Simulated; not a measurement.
An input meant for `CCC(CC(CC(CC(C)OC)OC)OC)OC` (charge 0, singlet).

```yaml
crystal:
  periodic: [false, false, false]
  atoms:
    - {symbol: C, position_ang: [4.235792, 1.907562, 0.868546]}
    - {symbol: C, position_ang: [3.827351, 0.439081, 0.971651]}
    - {symbol: C, position_ang: [2.446362, 0.133043, 0.377475]}
    - {symbol: C, position_ang: [2.081895, -1.349799, 0.509909]}
    - {symbol: C, position_ang: [0.746838, -1.752851, -0.132892]}
    - {symbol: C, position_ang: [-0.481584, -1.142321, 0.553535]}
    - {symbol: C, position_ang: [-1.628713, -0.841038, -0.408341]}
    - {symbol: C, position_ang: [-2.857033, -0.229839, 0.285527]}
    - {symbol: C, position_ang: [-2.590357, 1.075511, 1.038813]}
    - {symbol: C, position_ang: [-3.884245, 1.703718, 1.561365]}
    - {symbol: O, position_ang: [-1.892404, 1.943717, 0.140730]}
    - {symbol: C, position_ang: [-1.282432, 3.055865, 0.750393]}
    - {symbol: O, position_ang: [-1.969196, -2.055947, -1.075154]}
    - {symbol: C, position_ang: [-2.635044, -1.884135, -2.301666]}
    - {symbol: O, position_ang: [0.619321, -3.174944, -0.089520]}
    - {symbol: C, position_ang: [0.927258, -3.818809, -1.299026]}
    - {symbol: O, position_ang: [2.425659, 0.494600, -1.010764]}
    - {symbol: C, position_ang: [1.571415, 1.567721, -1.339307]}
    - {symbol: H, position_ang: [5.242447, 2.080408, 1.298980]}
    - {symbol: H, position_ang: [4.263028, 2.229974, -0.191493]}
    - {symbol: H, position_ang: [3.524427, 2.569107, 1.406907]}
    - {symbol: H, position_ang: [4.572444, -0.197149, 0.445999]}
    - {symbol: H, position_ang: [3.830373, 0.108549, 2.033162]}
    - {symbol: H, position_ang: [1.688854, 0.748029, 0.922657]}
    - {symbol: H, position_ang: [2.884492, -1.949500, 0.028779]}
    - {symbol: H, position_ang: [2.070275, -1.635951, 1.583658]}
    - {symbol: H, position_ang: [0.772879, -1.409524, -1.192918]}
    - {symbol: H, position_ang: [-0.818394, -1.852420, 1.338651]}
    - {symbol: H, position_ang: [-0.205148, -0.196793, 1.061822]}
    - {symbol: H, position_ang: [-1.261692, -0.104101, -1.164544]}
    - {symbol: H, position_ang: [-3.643287, -0.035628, -0.475249]}
    - {symbol: H, position_ang: [-3.273022, -0.976342, 0.994743]}
    - {symbol: H, position_ang: [-1.922917, 0.862704, 1.912919]}
    - {symbol: H, position_ang: [-4.554922, 1.960152, 0.715968]}
    - {symbol: H, position_ang: [-3.693648, 2.625526, 2.146052]}
    - {symbol: H, position_ang: [-4.417187, 0.994620, 2.225883]}
    - {symbol: H, position_ang: [-0.690367, 3.578286, -0.026763]}
    - {symbol: H, position_ang: [-2.016039, 3.782683, 1.172659]}
    - {symbol: H, position_ang: [-0.589475, 2.753020, 1.574751]}
    - {symbol: H, position_ang: [-2.761795, -2.887947, -2.753687]}
    - {symbol: H, position_ang: [-3.648252, -1.425617, -2.195983]}
    - {symbol: H, position_ang: [0.862804, -4.609314, -0.834540]}
    - {symbol: H, position_ang: [0.812804, -4.909314, -1.134540]}
    - {symbol: H, position_ang: [1.976272, -3.630662, -1.641001]}
    - {symbol: H, position_ang: [0.234602, -3.512972, -2.120584]}
    - {symbol: H, position_ang: [0.508697, 1.376976, -1.056717]}
    - {symbol: H, position_ang: [1.619686, 1.701820, -2.438758]}
    - {symbol: H, position_ang: [1.884146, 2.528084, -0.861883]}
basis:
  gaussian: {orbitals: def2-SVPD, fitting: {mean_field: def2-universal-jkfit}}
hamiltonian: {xc: {name: r2SCAN}, dispersion: rvv10}
scf: {omitted_lower_state_checks: [starts]}
output: {forces: true}
```

```sh
$ dft run in.yaml --threads 2 --pin off --events-out ev --progress --plain --max-ram 22528MiB --backend cuda --devices 0, --max-vram 18GiB
```

Shortened log:

```
Functional definition: r2SCAN+rVV10
  name "r2SCAN+rVV10"
  cite "Furness, Kaplan, Ning, Perdew & Sun, J. Phys. Chem. Lett. 11, 8208 (2020) doi:10.1021/acs.jpclett.0c02405"
  cite "Furness, Kaplan, Ning, Perdew & Sun, J. Phys. Chem. Lett. 11, 9248 (2020) doi:10.1021/acs.jpclett.0c03077"
  cite "Vydrov & Van Voorhis, J. Chem. Phys. 133, 244103 (2010) doi:10.1063/1.3521275"
  cite "Sabatini, Gorni & de Gironcoli, Phys. Rev. B 87, 041108(R) (2013) doi:10.1103/PhysRevB.87.041108"
  cite "Ning et al., Phys. Rev. B 106, 075422 (2022) doi:10.1103/PhysRevB.106.075422"
  parent "r2scan"
  parameter k0 = 0.174
  parameter k1 = 0.065
  parameter a1 = 4.9479
  exchange = r2scan_x(k0 = k0, k1 = k1, a1 = a1)
  correlation = r2scan_c + rvv10(11.95, 0.0093)
these checks for a lower state are left out or cut short: starts
1898 factors; integrals over basis functions are off by at most 2.5e-1 eV
mean field evaluation 1: about -23110.7729 eV, gradient 1.1e2 eV
mean field evaluation 2: about -22831.1816 eV, gradient 2.6e2 eV
mean field evaluation 4: about -23141.4842 eV, gradient 2.2e1 eV
mean field evaluation 8: about -23143.1014 eV, gradient 9.3e0 eV
mean field evaluation 16: about -23143.8267 eV, gradient 2.2e0 eV
mean field -23143.84417106 eV, -850.5205858255 hartree, gradient 4.1e-5 eV, S^2 0.000000; 0 other end points of the search recorded, 0 dependent functions left out
the calculation of the forces begins
reference -23143.84419725 eV, -850.5205867879 hartree; 73, 73 occupied and 539, 539 virtual orbitals, 1898 factors
Total energy: -23143.84419725 eV, -850.5205867879 hartree
Atom 0 force    -0.017445     0.212729    -0.066682 eV/Å
Atom 1 force     0.113435    -0.276704     0.085713 eV/Å
Atom 2 force    -0.158872     0.258250    -0.031124 eV/Å
Atom 3 force     0.102963    -0.400880     0.119014 eV/Å
Atom 4 force     0.044049     1.630124    -0.240977 eV/Å
Atom 5 force    -0.121768    -0.123945     0.294573 eV/Å
Atom 6 force    -0.074430    -0.186825    -0.367704 eV/Å
Atom 7 force    -0.189170    -0.022582    -0.010968 eV/Å
Atom 8 force     0.050150    -0.135038     0.137612 eV/Å
Atom 9 force    -0.134406     0.134834     0.032740 eV/Å
Atom 10 force     0.059788     0.053671     0.218140 eV/Å
Atom 11 force     0.122280     0.266106     0.093014 eV/Å
Atom 12 force     0.540506     0.405809     0.868960 eV/Å
Atom 13 force    -0.387476    -0.208309    -0.811565 eV/Å
Atom 14 force     0.082066    -0.994037    -0.512044 eV/Å
Atom 15 force     1.488608    16.844980    -6.149339 eV/Å
Atom 16 force    -0.002382    -0.137563     0.285648 eV/Å
Atom 17 force    -0.323913     0.435949    -0.239753 eV/Å
Atom 18 force    -0.288475    -0.094116    -0.114193 eV/Å
Atom 19 force    -0.006112    -0.093121     0.277874 eV/Å
Atom 20 force     0.169909    -0.202584    -0.133382 eV/Å
Atom 21 force    -0.181849     0.164301     0.110115 eV/Å
Atom 22 force    -0.015536     0.089433    -0.246864 eV/Å
Atom 23 force     0.180940    -0.150229    -0.195366 eV/Å
Atom 24 force    -0.079572     0.150869     0.109064 eV/Å
Atom 25 force    -0.002935     0.090062    -0.249420 eV/Å
Atom 26 force    -0.100496    -0.226570     0.252754 eV/Å
Atom 27 force     0.074894     0.185202    -0.112546 eV/Å
Atom 28 force     0.040181    -0.284781    -0.122843 eV/Å
Atom 29 force    -0.152452    -0.305165     0.059230 eV/Å
Atom 30 force     0.308742    -0.114851     0.147919 eV/Å
Atom 31 force     0.090179     0.169689    -0.139154 eV/Å
Atom 32 force    -0.118868     0.109552    -0.200226 eV/Å
Atom 33 force     0.206105    -0.091709     0.205813 eV/Å
Atom 34 force    -0.031607    -0.258086    -0.153490 eV/Å
Atom 35 force     0.166536     0.148548    -0.185004 eV/Å
Atom 36 force    -0.189828    -0.173613     0.199217 eV/Å
Atom 37 force     0.176742    -0.260724    -0.155481 eV/Å
Atom 38 force    -0.212081    -0.004878    -0.227939 eV/Å
Atom 39 force     0.080917     0.164540     0.145487 eV/Å
Atom 40 force     0.295464     0.010928     0.070353 eV/Å
Atom 41 force     4.315775    19.134955    36.764337 eV/Å
Atom 42 force    -5.651141   -33.929996   -30.624344 eV/Å
Atom 43 force    -0.363003    -0.618476     0.241333 eV/Å
Atom 44 force    -0.196282    -0.878366     0.347807 eV/Å
Atom 45 force     0.326473    -0.040107    -0.053620 eV/Å
Atom 46 force    -0.018331    -0.089690     0.358606 eV/Å
Atom 47 force    -0.018274    -0.357585    -0.081297 eV/Å
Dipole moment:     1.235734    -0.203289     0.809157 e Å
Checks for a lower state left out: starts
```

In this input one atom was put on top of another. The calculation finished and met its thresholds. The result belongs to that input, not to the species as meant.

The calculation behind this (48 atoms in its input) took 9 s of wall time on one NVIDIA H100 GPU, with 2 threads of AMD EPYC 7R13. The host and GPU were shared with other jobs. The program was a development build.
